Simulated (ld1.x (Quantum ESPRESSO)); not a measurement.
**Building the RRKJ potential for Ce (PBE, scalar-relativistic).**

Input for ld1.x (Quantum ESPRESSO) 7.5:

```
&input
   title='Ce', zed=58., rel=1, dft='PBE', iswitch=3,
   config='[Xe] 4f1 5d1 6s2 6p0',
   nld=3, rlderiv=4.55, eminld=-2.0, emaxld=5.0, deld=0.02
 /
 &inputp
   pseudotype=2, tm=.false., lloc=2,
   nlcc=.false.,
   file_pseudopw='Ce.UPF', file_wfcaegen='ae.wfc', file_wfcncgen='nc.wfc', file_beta='beta', file_chi='chi'
 /
3
6S  1  0   2.00   0.00  3.85  3.85  0.0
6P  2  1   0.00   0.00  4.20  4.20  0.0
5D  3  2   1.00   0.00  3.80  3.80  0.0
 &test
   configts(1)='5d1 6s2 6p0'
 /
```

Command:

```bash
ld1.x < Ce.in > Ce.out
```

The program printed (shortened: banner, matrices, multipoles, cross overlaps and the repeated all-electron block are left out):

```
[... start of the log left out ...]

     normalization and overlap integrals

     s(1S/1S) =  1.000000  <r> =   0.0246  <r2> =    0.0008  r(max) =   0.0158
     s(2S/2S) =  1.000000  <r> =   0.1052  <r2> =    0.0131  r(max) =   0.0887
     s(2P/2P) =  1.000000  <r> =   0.0924  <r2> =    0.0104  r(max) =   0.0717
     s(3S/3S) =  1.000000  <r> =   0.2786  <r2> =    0.0887  r(max) =   0.2534
     s(3P/3P) =  1.000000  <r> =   0.2767  <r2> =    0.0887  r(max) =   0.2502
     s(4S/4S) =  1.000000  <r> =   0.6373  <r2> =    0.4581  r(max) =   0.5928
     s(4P/4P) =  1.000000  <r> =   0.6748  <r2> =    0.5175  r(max) =   0.6154
     s(3D/3D) =  1.000000  <r> =   0.2536  <r2> =    0.0758  r(max) =   0.2049
     s(5S/5S) =  1.000000  <r> =   1.5175  <r2> =    2.5863  r(max) =   1.3697
     s(5P/5P) =  1.000000  <r> =   1.7596  <r2> =    3.5093  r(max) =   1.5520
     s(4D/4D) =  1.000000  <r> =   0.7442  <r2> =    0.6422  r(max) =   0.6551
     s(4F/4F) =  1.000000  <r> =   1.1051  <r2> =    1.6272  r(max) =   0.7061
     s(5D/5D) =  1.000000  <r> =   2.9518  <r2> =   10.5529  r(max) =   2.1480
     s(6S/6S) =  1.000000  <r> =   4.3478  <r2> =   21.4049  r(max) =   3.7231
     s(6P/6P) =  1.000000  <r> =   5.9220  <r2> =   40.2248  r(max) =   4.9016

     ------------------------ End of All-electron run ------------------------

     --------------------- Generating NC pseudopotential ---------------------

      Generating local pot.: lloc=2, matching radius rcloc =   3.8000
     Message from routine compute phi:
     negative determinant

      ld=  -0.023037 f2ae  0.168007 faenor  0.396780
           0        1256        1255   100.94309976776991

 %%%%%%%%%%%%%%%%%%%%%%%%%%%%%%%%%%%%%%%%%%%%%%%%%%%%%%%%%%%%%%%%%%%%%%%%%%%%%%
     Error in routine compute_chi (1):
     n is too large
 %%%%%%%%%%%%%%%%%%%%%%%%%%%%%%%%%%%%%%%%%%%%%%%%%%%%%%%%%%%%%%%%%%%%%%%%%%%%%%

     stopping ...
```

The run stopped because the Bessel-function wave could not be built (negative determinant in compute_phi), and the routine for χ then failed on it.

The run took about 0.17 s on one core of a shared server CPU.
